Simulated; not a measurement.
# Relative stability

The two ends of one reaction step of CH$_{5}$AlClN, closed shell (PBE0-D4/def2-TZVP).

A:

Al1  (-0.927, -0.373, -0.850)
C2  (0.796, 0.733, 0.710)
N3  (-0.526, -1.937, -0.407)
H4  (0.189, -0.148, 0.983)
Cl5  (-1.676, 1.453, -1.525)
H6  (0.347, 1.656, 1.067)
H7  (1.014, 0.821, -0.362)
H8  (1.756, 0.549, 1.190)
H9  (-0.973, -2.754, -0.807)
(Å)

B:

Al1  (-0.462, 0.042, -0.402)
C2  (0.809, 1.153, 0.546)
N3  (-0.541, -1.709, -0.243)
H4  (0.061, -2.262, 0.345)
Cl5  (-1.863, 0.903, -1.720)
H6  (0.293, 1.888, 1.171)
H7  (1.432, 1.717, -0.155)
H8  (1.469, 0.567, 1.189)
H9  (-1.197, -2.298, -0.731)
(Å)

Computed with an electronic-structure code (basis: def2-TZVPP); correlated methods freeze the cores. B3LYP uses VWN-RPA correlation.

Question: Which structure is lower at CCSD(T), and by how much? (An estimate is asked for; the value comes from the calculation.)

Answer: By the calculation: B, by 67.87 kcal/mol (electronic energy, against the other). By their contacts, A is a complex of AlNHCl ([NH][Al][Cl]) + CH₄ and B is CH₅AlClN ([CH3][Al]([NH2])[Cl]).

All methods give the same order:

| method | E(B) − E(A) (kcal/mol) |
| --- | --- |
| SPW92 | -65.41 |
| PBE-D4 | -63.13 |
| BLYP-D4 | -61.81 |
| r2SCAN-D4 | -67.31 |
| B97M-V | -68.75 |
| PBE0-D4 | -69.58 |
| B3LYP-D4 | -67.49 |
| r2SCAN0-D4 | -71.75 |
| BHLYP-D4 | -74.15 |
| CAM-B3LYP-D4 | -71.49 |
| wB97X-V | -72.22 |
| wB97M-V | -70.14 |
| B2PLYP | -67.37 |
| PBE-QIDH | -71.40 |
| RPA on PBE | -64.91 |
| HF | -80.96 |
| MP2 | -66.88 |
| CCSD | -70.98 |
| CCSD(T) | -67.87 |

T1 diagnostic: at most 0.017.

Labels in which every atom is bracketed show which atoms are joined, not bond orders.

For scale, one of the runs: CCSD(T)/def2-TZVPP, 216 basis functions, launched by `dft run in.yaml --threads 4 --pin off --events-out ev --progress --plain --max-ram 9574MiB`. Time: 45 s of wall clock on 4 CPU threads of an Arm Neoverse V2; the host was shared. Peak host memory: 3 GiB.
